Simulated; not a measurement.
Born–Oppenheimer molecular dynamics of BClH5OP (9 atoms, charge 0, multiplicity 1). It starts at the highest image of a converged band. Of that band: The profile has 2 maxima (images 3, 5) with wells between them (image 4): this band takes more than one step, which may be the mechanism or a detour left from its start path. Neighbouring images differ by up to 1.9 eV, so the band resolves the path poorly. A vibrational analysis at the climbing image gives one clearly imaginary mode, 817i cm⁻¹: a first-order saddle point.

Level of theory: RKS B3LYP/def2-SVP.

```json
{"ensemble": "NVE (velocity Verlet)", "time step": "0.5 fs", "steps asked": "200", "starting velocities drawn for": "100 K", "seed": "11424"}
```

Frames 2.5 fs apart, positions in Å, forces in eV/Å.

Velocities at 55 fs (Å/ps):

```
B 17.81 -15.34 -3.92
Cl -1.96 -8.06 -0.01
H 27.69 -23.12 -34.18
O -2.20 -7.84 8.23
H -9.19 7.96 8.78
P -2.10 16.33 -1.29
H -3.28 20.14 -32.72
H 3.33 28.44 -32.13
H -41.47 37.40 41.75
```

```xyz
9
Properties=species:S:1:pos:R:3:forces:R:3 time_fs=55 energy_less_start_eV=-1.473 T=1727
B 0.130 -0.456 0.356 0.14 0.91 -0.13
Cl -0.146 -0.730 2.040 -0.28 -0.95 1.45
H 1.234 -0.062 0.129 0.13 -0.14 -0.58
O -0.877 -0.389 -0.516 -0.12 -0.90 -1.29
H -1.623 -1.011 -0.522 0.20 0.42 0.53
P -0.554 2.578 0.383 -0.02 1.24 -0.13
H -1.807 3.274 0.488 -0.01 -0.16 -0.18
H 0.062 3.620 1.164 0.10 -0.16 -0.12
H -0.819 1.814 1.525 -0.13 -0.25 0.44
9
Properties=species:S:1:pos:R:3:forces:R:3 time_fs=57.5 energy_less_start_eV=-1.525 T=1785
B 0.175 -0.491 0.345 -0.45 1.00 -0.53
Cl -0.151 -0.751 2.041 0.11 -0.71 0.98
H 1.300 -0.127 0.031 -0.54 -0.39 -0.11
O -0.881 -0.410 -0.498 1.28 -0.29 -0.98
H -1.645 -0.984 -0.484 -0.37 -0.13 0.60
P -0.559 2.619 0.380 -0.55 0.03 0.96
H -1.815 3.320 0.400 0.07 -0.07 -0.19
H 0.074 3.689 1.083 0.10 0.04 0.09
H -0.922 1.909 1.629 0.34 0.51 -0.83
9
Properties=species:S:1:pos:R:3:forces:R:3 time_fs=60 energy_less_start_eV=-1.512 T=1771
B 0.216 -0.522 0.332 -1.38 0.81 -0.62
Cl -0.156 -0.773 2.044 0.49 -0.49 0.49
H 1.336 -0.214 -0.074 -0.66 -0.37 0.27
O -0.882 -0.433 -0.484 1.52 -0.44 -0.80
H -1.684 -0.959 -0.409 0.03 0.10 0.65
P -0.566 2.661 0.379 -0.75 -0.37 1.27
H -1.818 3.362 0.302 0.14 0.00 -0.17
H 0.091 3.759 1.005 0.02 0.12 0.17
H -1.005 2.031 1.687 0.59 0.65 -1.25
9
Properties=species:S:1:pos:R:3:forces:R:3 time_fs=62.5 energy_less_start_eV=-1.587 T=1854
B 0.250 -0.547 0.316 -2.46 0.42 -0.29
Cl -0.160 -0.796 2.048 0.80 -0.28 0.05
H 1.336 -0.323 -0.165 -0.17 -0.16 0.36
O -0.877 -0.457 -0.472 0.96 -0.82 -0.64
H -1.718 -0.928 -0.297 0.84 0.55 0.48
P -0.573 2.703 0.380 -0.46 -0.04 0.76
H -1.813 3.405 0.193 0.18 0.04 -0.13
H 0.108 3.835 0.937 -0.16 -0.03 0.09
H -1.055 2.189 1.676 0.46 0.31 -0.69
9
Properties=species:S:1:pos:R:3:forces:R:3 time_fs=65 energy_less_start_eV=-1.646 T=1919
B 0.271 -0.571 0.297 -2.94 0.07 0.20
Cl -0.163 -0.820 2.051 1.00 -0.11 -0.28
H 1.326 -0.441 -0.234 0.33 0.02 0.33
O -0.868 -0.484 -0.463 1.03 -0.60 -0.64
H -1.708 -0.868 -0.156 0.54 0.40 0.35
P -0.582 2.744 0.382 0.23 0.60 -0.62
H -1.798 3.449 0.077 0.22 0.02 -0.08
H 0.116 3.909 0.874 -0.28 -0.19 -0.02
H -1.079 2.366 1.628 -0.12 -0.21 0.75
9
Properties=species:S:1:pos:R:3:forces:R:3 time_fs=67.5 energy_less_start_eV=-1.686 T=1964
B 0.276 -0.594 0.280 -2.03 -0.20 0.53
Cl -0.164 -0.843 2.055 1.07 0.03 -0.49
H 1.332 -0.558 -0.283 0.18 0.10 0.50
O -0.856 -0.513 -0.456 0.49 -0.40 -0.64
H -1.665 -0.782 0.005 0.24 0.31 0.06
P -0.590 2.786 0.383 0.55 0.67 -1.28
H -1.769 3.494 -0.044 0.22 -0.05 0.02
H 0.109 3.974 0.810 -0.22 -0.16 -0.06
H -1.110 2.532 1.622 -0.51 -0.29 1.36
9
Properties=species:S:1:pos:R:3:forces:R:3 time_fs=70 energy_less_start_eV=-1.719 T=1998
B 0.270 -0.618 0.266 -0.21 -0.56 0.83
Cl -0.163 -0.867 2.057 1.05 0.14 -0.56
H 1.348 -0.669 -0.301 -0.24 0.20 0.71
O -0.841 -0.543 -0.452 -1.20 -0.20 -0.13
H -1.605 -0.678 0.167 0.56 0.30 -0.88
P -0.598 2.829 0.383 -0.03 0.21 -0.03
H -1.728 3.536 -0.163 0.15 -0.12 0.14
H 0.089 4.029 0.744 0.00 0.04 -0.02
H -1.167 2.683 1.686 -0.08 0.01 -0.04
9
Properties=species:S:1:pos:R:3:forces:R:3 time_fs=72.5 energy_less_start_eV=-1.562 T=1826
B 0.262 -0.646 0.257 1.25 -0.98 1.27
Cl -0.160 -0.890 2.058 0.98 0.24 -0.52
H 1.351 -0.768 -0.278 -0.26 0.27 0.62
O -0.832 -0.575 -0.448 -2.04 0.38 -0.05
H -1.515 -0.558 0.278 0.03 -0.02 -1.35
P -0.605 2.873 0.382 -0.51 0.02 1.02
H -1.679 3.571 -0.274 0.00 -0.16 0.23
H 0.069 4.087 0.676 0.19 0.16 0.03
H -1.229 2.832 1.749 0.34 0.07 -1.24
9
Properties=species:S:1:pos:R:3:forces:R:3 time_fs=75 energy_less_start_eV=-1.449 T=1701
B 0.261 -0.679 0.254 1.42 -1.29 1.67
Cl -0.156 -0.913 2.059 0.91 0.33 -0.43
H 1.342 -0.852 -0.220 0.25 0.23 0.22
O -0.829 -0.605 -0.444 -1.55 0.83 -0.62
H -1.426 -0.438 0.313 -1.04 -0.17 -0.87
P -0.613 2.917 0.383 -0.43 0.25 1.14
H -1.629 3.596 -0.372 -0.14 -0.18 0.26
H 0.060 4.152 0.609 0.22 0.01 0.02
H -1.273 2.986 1.743 0.36 -0.01 -1.39
9
Properties=species:S:1:pos:R:3:forces:R:3 time_fs=77.5 energy_less_start_eV=-1.495 T=1752
B 0.268 -0.719 0.261 0.45 -1.36 1.75
Cl -0.150 -0.935 2.059 0.84 0.37 -0.30
H 1.347 -0.922 -0.149 0.64 0.13 -0.18
O -0.832 -0.632 -0.443 -0.78 1.08 -0.57
H -1.395 -0.328 0.295 -1.15 -0.26 -0.73
P -0.623 2.962 0.386 0.14 0.55 0.31
H -1.587 3.611 -0.455 -0.20 -0.20 0.25
H 0.063 4.218 0.544 0.14 -0.29 0.00
H -1.297 3.139 1.659 -0.07 -0.02 -0.53
9
Properties=species:S:1:pos:R:3:forces:R:3 time_fs=80 energy_less_start_eV=-1.575 T=1840
B 0.277 -0.766 0.277 -0.44 -1.20 1.34
Cl -0.143 -0.957 2.058 0.76 0.34 -0.12
H 1.386 -0.984 -0.087 0.16 0.15 -0.26
O -0.839 -0.654 -0.444 -0.12 1.34 0.00
H -1.428 -0.234 0.230 -0.35 -0.65 -0.97
P -0.631 3.007 0.389 0.88 0.44 -1.00
H -1.557 3.613 -0.523 -0.18 -0.19 0.18
H 0.074 4.267 0.479 0.09 -0.42 0.00
H -1.328 3.292 1.546 -0.80 0.20 0.84
9
Properties=species:S:1:pos:R:3:forces:R:3 time_fs=82.5 energy_less_start_eV=-1.671 T=1946
B 0.283 -0.820 0.301 -1.04 -0.80 0.67
Cl -0.134 -0.978 2.058 0.66 0.25 0.14
H 1.433 -1.036 -0.040 -0.61 0.20 -0.23
O -0.845 -0.672 -0.445 0.98 1.01 -0.15
H -1.484 -0.178 0.112 0.03 -0.68 -0.45
P -0.638 3.054 0.391 0.60 0.25 -0.83
H -1.537 3.604 -0.580 -0.09 -0.17 0.07
H 0.092 4.293 0.413 0.13 -0.27 0.02
H -1.402 3.456 1.475 -0.66 0.20 0.75
```

Of the whole run (100 fs, mean temperature of the second half 1856 K): The conserved energy stayed within 0.096 meV per atom of its start (net change -0.026 meV per atom), so the integration is sound. The kinetic energy rose, since the run started high on the potential surface and went downhill. It ends in pieces (BClH2O + H3P), so much of that is their flight and rotation, not heat. A run of 0.1 ps of so small a system gives no equilibrium averages. The orbitals stay closed-shell, which can raise the energy where a bond breaks towards radicals; this wasn't checked here.

Time of the run: 4.8 min on 2 threads of Intel(R) Xeon(R) Platinum 8488C (Sapphire Rapids) (shared host), peak memory 0.19 GiB.
